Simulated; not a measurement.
Species: Md76+. Configuration: [Ar] 3d7.

All-electron calculation, Dirac Kohn-Sham, relativistic LDA (MacDonald-Vosko exchange, VWN5 correlation), spin-unpolarised, spherical densities, finite nucleus; open shells fill j = l - 1/2 first; Fermi nuclear charge, rms radius 5.89 fm (estimated from 0.836 A^(1/3) + 0.57 fm). Program: a radial shooting solver on a logarithmic mesh with Libxc functionals.

Energy parts (hartree):
part                       energy
total                 -29431.1439
kinetic                39393.0706
electron-nucleus      -72136.5268
Hartree                 3547.4600
exchange-correlation    -235.1477

Orbitals (lengths in bohr, moments of r in powers of bohr; r(max) is where P^2 peaks):
orbital,occ.,eigenvalue (hartree),<r^4>,<r>,r(max),<r^2>,small-component weight
1s1/2,2,-5530.724,1.196e-07,0.01188,0.006826,0.0002011,1.58e-01
2s1/2,2,-1242.988,0.00001512,0.04874,0.04199,0.002889,3.82e-02
2p1/2,2,-1212.779,8.324e-06,0.03885,0.02904,0.001939,3.84e-02
2p3/2,4,-988.5270,0.00001846,0.05018,0.03911,0.003069,3.12e-02
3s1/2,2,-464.0867,0.0004762,0.1242,0.1173,0.01778,1.41e-02
3p1/2,2,-451.1573,0.0003884,0.1154,0.1076,0.01566,1.41e-02
3p3/2,4,-394.0745,0.0006630,0.1337,0.1262,0.02078,1.21e-02
3d3/2,4,-375.5632,0.0003885,0.1139,0.09544,0.01511,1.19e-02
3d5/2,3,-364.1999,0.0004495,0.1192,0.1002,0.01642,1.14e-02
4s1/2,0,-236.7412,0.006011,0.2411,0.2421,0.06577,6.90e-03
4p1/2,0,-231.0625,0.005574,0.2344,0.2350,0.06273,6.83e-03
4p3/2,0,-209.7035,0.008219,0.2595,0.2625,0.07660,6.15e-03

The highest occupied level is 3d5/2 at -9910.4 eV. Summed over all electrons, <r^2> = 0.2821 bohr^2, which gives a Langevin (diamagnetic) susceptibility term of -0.223 x 10^-6 cm^3/mol. For comparison, the ionisation energy in NIST's Atomic Spectra Database is 10020 eV (theoretical). In exact Kohn-Sham theory the highest level is minus the ionisation energy, but local and semilocal functionals leave it too shallow, through self-interaction and a potential that decays too fast; potentials with the right tail come closer.

Beside tabulated values, note that spin-unpolarised runs miss the spin-polarisation part of the exchange energy of open shells.

Cost: the run behind this took 0.06 s (wall time) on one thread (processor not recorded).
